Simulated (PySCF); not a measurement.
The aim was a calculation of BF, charge -1, doublet, geometry from GFN2-xTB (the spin is typed, not shown lowest) with CCSD/aug-cc-pVDZ run with PySCF.

The PySCF input:
```python
from pyscf import gto, scf, cc

mol = gto.M(
    atom='''
B    -0.00000000   -0.00000000   -1.05967647
F     0.00000000    0.00000000    0.58870915
''',
    basis='aug-cc-vpdz',
    charge=-1,
    spin=1,
    verbose=4,
)

mf = scf.UHF(mol)
mf.kernel()

mycc = cc.CCSD(mf)
mycc.kernel()
print('E(CCSD) = %.10f' % mycc.e_tot)
```

What the program printed (banner, timings and long lists left out):

```
Traceback (most recent call last):
  File "site-packages/pyscf/gto/basis/__init__.py", line 695, in load
  File "site-packages/basis_set_exchange/api.py", line 213, in get_basis
  File "site-packages/basis_set_exchange/api.py", line 84, in _get_basis_metadata
KeyError: 'Basis set aug-cc-vpdz does not exist'

During handling of the above exception, another exception occurred:

Traceback (most recent call last):
  File "input.py", line 3, in <module>
  File "site-packages/pyscf/gto/mole.py", line 119, in M
  File "site-packages/pyscf/gto/mole.py", line 2563, in build
  File "site-packages/pyscf/gto/mole.py", line 458, in format_basis
  File "site-packages/pyscf/gto/mole.py", line 493, in converter
  File "site-packages/pyscf/gto/mole.py", line 486, in load
  File "site-packages/pyscf/gto/basis/__init__.py", line 698, in load
pyscf.lib.exceptions.BasisNotFoundError: aug-cc-vpdz
```

Q: Find the mistake and give the fix.

A: The basis name is misspelt as aug-cc-vpdz. The program stops before any SCF cycle: `pyscf.lib.exceptions.BasisNotFoundError: aug-cc-vpdz`. Mend: type aug-cc-pVDZ.
```diff
 ''',
-    basis='aug-cc-vpdz',
+    basis='aug-cc-pvdz',
     charge=-1,
```
The mended run converges to -124.35135 Eh.
